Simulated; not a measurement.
Reactions of C₂H₉NOSn (`C[O][SnH]([CH3])[NH2]`).

Computed with an electronic-structure code on PBE0-D4/def2-TZVP structures; ΔE is electronic, products minus reactants. CCSD(T)/CBS is the MP2 limit (def2-TZVPP, def2-QZVPP) plus CCSD(T) − MP2 in def2-TZVPP, frozen cores. This one scheme is used for every species, atoms too. Functionals use def2-TZVPP. B3LYP here is the variant with VWN-RPA as its local correlation; programs differ in this. No spin–orbit coupling; open shells (•) take unrestricted orbitals. Spin–orbit coupling would lower the free atoms: a little for C, O; strongly for Sn. Elements past krypton have def2 core potentials. Bonds to Se, Sn are less sure, by a few kJ/mol each and by 10 to 20 or more in all where they break to atoms, as the def2 sets lack core-valence functions. Scalar relativity is left out up to krypton. Each species was taken in one conformer, which may not be the lowest.

```
                                                             reaction  HF/CBS(def2) (kJ/mol)  PBE-D4 (kJ/mol)  B3LYP-D4 (kJ/mol)  CCSD(T)/CBS(def2) (kJ/mol)
                      `C[O][SnH]([CH3])[NH2]` → CH₄ + `C[O][Sn][NH2]`                    -67              -78                -87                         -56
         `C[O][SnH]([CH3])[NH2]` + H₂S → `C[O][SnH]([CH3])[SH]` + NH₃                    -67              -75                -72                         -71
      `C[O][SnH]([CH3])[NH2]` + HCl → `[CH3][SnH]([NH2])[Cl]` + CH₃OH                    -90              -73                -74                         -72
`C[O][SnH]([CH3])[NH2]` → `[CH2]` (triplet) + `[CH3][SnH]([NH2])[OH]`                    238              385                375                         376
                `C[O][SnH]([CH3])[NH2]` → 2 C• + 9 H• + N• + O• + Sn•                   3395             4882               4809                        4840
       `C[O][SnH]([CH3])[NH2]` + H₂Se → `C[O][SnH]([CH3])[SeH]` + NH₃                    -86              -92                -90                         -91
               `C[O][SnH]([CH3])[NH2]` → `[CH3]`• + `C[O][SnH][NH2]`•                    199              277                270                         312
                      `C[O][SnH]([CH3])[NH2]` → `C[O][Sn][CH3]` + NH₃                     14               -1                 -6                          22
```

Largest T1 diagnostic: 0.018, for `C[O][SnH][NH2]`•.

Wall-clock times of runs on species here (2 to 14 atoms): PBE0-D4/def2-TZVPP single point (16 runs), 0.2 to 9 s each on 2 to 4 threads, plus one NVIDIA H100 GPU for 3 of the runs; B3LYP-D4/def2-TZVPP single point (16 runs), 0.25 to 11 s each on 2 to 4 threads, plus one NVIDIA H100 GPU for 3 of the runs; CCSD(T)/def2-QZVPP single point (9 runs), 0.95 to 87 s each on 2 threads, plus one NVIDIA H100 GPU for one of the runs; PBE0-D4/def2-TZVP relaxation (16 runs), 0.6 to 96 s each on 2 to 4 threads, plus one NVIDIA H100 GPU for 5 of the runs. They ran on various AMD EPYC and Arm Neoverse processors (where recorded). Some hosts and some GPUs were shared with other jobs. The program was a development build.
